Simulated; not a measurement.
Species: the actinium ion Ac3+. Configuration: [Hg] 6p5.5 5f0.5 (fractional occupations, a model configuration).

Method: Dirac Kohn-Sham, PBE, spin-unpolarised, spherical densities, finite nucleus; open shells fill j = l - 1/2 first; Fermi nuclear charge, rms radius 5.6697 fm; computed with a radial shooting solver on a logarithmic mesh with Libxc functionals.

Energy parts (hartree):
part                       energy
total                 -25771.8574
kinetic                31000.1067
electron-nucleus      -65941.4182
Hartree                 9619.2722
exchange-correlation    -449.8181

Orbitals (lengths in bohr, moments of r in powers of bohr; r(max) is where P^2 peaks):
orbital,occ.,eigenvalue (hartree),r(max),<r^4>,<r^2>
1s1/2,2,-3924.032,0.008617,2.337e-07,0.0002874
2s1/2,2,-724.3364,0.05105,0.00003224,0.004257
2p1/2,2,-698.2887,0.03672,0.00001859,0.002951
2p3/2,4,-578.8718,0.04527,0.00003335,0.004120
3s1/2,2,-181.1694,0.1439,0.001150,0.02752
3p1/2,2,-169.2123,0.1334,0.0009800,0.02479
3p3/2,4,-141.9458,0.1504,0.001502,0.03097
3d3/2,4,-122.5668,0.1160,0.0009601,0.02335
3d5/2,6,-116.9403,0.1206,0.001087,0.02500
4s1/2,2,-45.58172,0.3210,0.02383,0.1288
4p1/2,2,-40.22656,0.3172,0.02448,0.1290
4p3/2,4,-33.24247,0.3507,0.03629,0.1575
4d3/2,4,-24.58920,0.3393,0.03907,0.1587
4d5/2,6,-23.29409,0.3491,0.04368,0.1680
4f5/2,6,-11.95545,0.3000,0.05056,0.1665
4f7/2,8,-11.62927,0.3043,0.05344,0.1714
5s1/2,2,-10.36920,0.6753,0.4608,0.5720
5p1/2,2,-8.35086,0.6979,0.5676,0.6287
5p3/2,4,-6.78543,0.7700,0.8534,0.7702
5d3/2,4,-3.83511,0.8441,1.583,1.017
5d5/2,6,-3.60870,0.8687,1.794,1.082
5f5/2,0.5,-0.75818,1.240,25.80,3.560
5f7/2,0,-0.73972,1.267,28.26,3.728
6s1/2,2,-2.25608,1.466,11.50,2.842
6p1/2,2,-1.69139,1.610,18.46,3.562
6p3/2,3.5,-1.43559,1.797,28.57,4.436
6d3/2,0,-0.77714,2.354,103.0,8.261
6d5/2,0,-0.75300,2.428,114.9,8.743
7s1/2,0,-0.74641,3.296,253.1,13.55
7p1/2,0,-0.59516,3.758,429.7,17.62
7p3/2,0,-0.54009,4.103,593.5,20.75

The highest occupied level is 5f5/2 at -20.631 eV. The configuration is held as typed, so some empty levels lie below it. The density falls to 0.001 e/bohr^3 at r = 3.71 bohr.

The run behind this took 0.22 s (wall time) on one thread (processor not recorded).
